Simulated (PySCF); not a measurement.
C₄H₅Si (SMILES C1=C[SiH]C=C1), doublet, at a GFN2-xTB geometry. Base run: CAMB3LYP/def2-SV(P) (PySCF).

Here is a job for PySCF.
```python
from pyscf import gto, scf, dft

mol = gto.Mole()
mol.atom = '''
    C    -0.60019287   -1.32209793   -0.01120819
    C     0.73500498   -1.08278056   -0.21295673
    Si    0.98219806    0.72984330   -0.10194711
    C    -0.79575565    1.03763847    0.21926233
    C    -1.42349881   -0.18164949    0.22125698
    H    -1.02610053   -2.31399529   -0.02366819
    H     1.44596093   -1.86909775   -0.39704494
    H     2.14030808    1.59040173   -0.22215297
    H    -1.32017263    1.96256745    0.38398876
    H    -2.48411462   -0.29434522    0.38801047
'''
mol.basis = 'def2-sv(p)'
mol.spin = 1
mol.verbose = 4
mol.build()

mf = dft.UKS(mol)
mf.xc = 'camb3lyp'
mf.kernel()
```

The base run was repeated with changes; each row names its change, and settings that it needs were set with it.

```json
[
 {"change": "base", "ΔE vs base (kcal/mol)": "0.000", "<S^2>": "0.761", "SCF cycles": "12", "dipole (D)": "0.75"},
 {"change": "charge = -1; multiplicity = 1", "ΔE vs base (kcal/mol)": "-19.79", "<S^2>": "0.000", "SCF cycles": "10", "dipole (D)": "-"},
 {"change": "charge = 1; multiplicity = 3", "ΔE vs base (kcal/mol)": "190.4", "<S^2>": "2.006", "SCF cycles": "11", "dipole (D)": "-"},
 {"change": "charge = 0; multiplicity = 4", "ΔE vs base (kcal/mol)": "91.9", "<S^2>": "3.760", "SCF cycles": "11", "dipole (D)": "1.03"},
 {"change": "charge = 2; multiplicity = 2", "ΔE vs base (kcal/mol)": "503.7", "<S^2>": "0.776", "SCF cycles": "11", "dipole (D)": "-"},
 {"change": "charge = 0; multiplicity = 6; reference = restricted open-shell", "ΔE vs base (kcal/mol)": "278.7", "<S^2>": "8.750", "SCF cycles": "12", "dipole (D)": "4.71"},
 {"change": "reference = restricted open-shell", "ΔE vs base (kcal/mol)": "1.03", "<S^2>": "0.750", "SCF cycles": "10", "dipole (D)": "0.81"},
 {"change": "charge = 1; multiplicity = 1", "ΔE vs base (kcal/mol)": "172.4", "<S^2>": "0.000", "SCF cycles": "10", "dipole (D)": "-"},
 {"change": "charge = 0; multiplicity = 6", "ΔE vs base (kcal/mol)": "275.4", "<S^2>": "8.764", "SCF cycles": "13", "dipole (D)": "4.73"}
]
```

Open shells are given as the SCF converged; they aren't shown to be the lowest states, and a large step between rows can be another state.

All states are at the same geometry, so the differences are vertical. Another spin state of an ion may lie lower. Anions depend strongly on diffuse functions, and one that lies above the neutral species isn't bound at this level. A row whose <S^2> is well above S(S+1) is a mixture of spin states.
